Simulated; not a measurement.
# A barrier at the coupled-cluster level

Start structure (CH6OSSi, closed shell), relaxed at PBE0-D4/def2-TZVP:

```xyz
10
angstrom
Si -1.0225 0.3341 0.5022
O 0.3751 -0.4865 0.7204
C 1.1044 -1.0827 -0.3304
S -0.8356 2.0101 -0.8067
H -0.0623 2.7166 0.0357
H -2.0482 -0.5052 -0.1699
H -1.4326 0.7545 1.8582
H 1.9833 -1.5654 0.0993
H 1.4313 -0.3346 -1.0596
H 0.5072 -1.8409 -0.8494
```

The step: CH₆OSSi ([CH3][O][SiH2][SH]) → SiH₂S ([SiH2][S]) + CH₄O ([CH3][OH]) (still joined by a long Si–O bond); bonds formed: O2–H5; bonds broken: S4–H5; bonds weakened to dative contacts: Si1–O2. Computed with an electronic-structure code (basis: def2-TZVPP and def2-QZVPP); correlated methods freeze the cores. Extrapolation: Hartree–Fock as exp(−7.88 √X), correlation as X^−2.97. Energies below are by CCSD(T) at an estimated basis limit (MP2 extrapolated from triple and quadruple zeta, plus CCSD(T) − MP2 in triple zeta).

**Question.** What are the electronic barrier and the energy of the step, from the start structure to the end structure? (An estimate is asked for; the value comes from the calculation.)

**Answer.** The calculation gives: Barrier 1.556 eV; step energy 1.283 eV (uphill); reverse barrier, their difference, 0.273 eV. Barrier and step energy count from the start structure, the reverse barrier from the end structure.

The saddle point: One imaginary mode of 1104i cm⁻¹.
```tsv
pair	start (Å)	saddle (Å)	end (Å)
O2–H5	3.30	1.18	0.98
Si1–O2	1.64	1.79	1.91
S4–H5	1.34	1.76	2.52
```

Zero-point energy (harmonic, PBE0-D4): ZPE is 1.894 eV at the start and 1.841 eV at the saddle, so the barrier goes from 1.556 to 1.503 eV.

First-order rate constant out of the start structure at 698 K by transition-state theory, with harmonic vibrational free energies alone and no tunnelling: ΔA‡ = 1.608 eV, so k = (kB T/h) exp(−ΔA‡/kB T) ≈ 10^2 s⁻¹ (an order of magnitude at best: rotation, the number of equivalent paths and anharmonicity are left out).

T1 diagnostic: at most 0.013.

Labels in which every atom is bracketed show which atoms are joined, not bond orders.

For scale, one of the runs: CCSD(T)/def2-TZVPP, 230 basis functions (an equivalent command: `dft run in.yaml --threads 4`). The run took 84 s on 4 CPU threads (shared host), with 3.8 GiB of host memory at its peak.
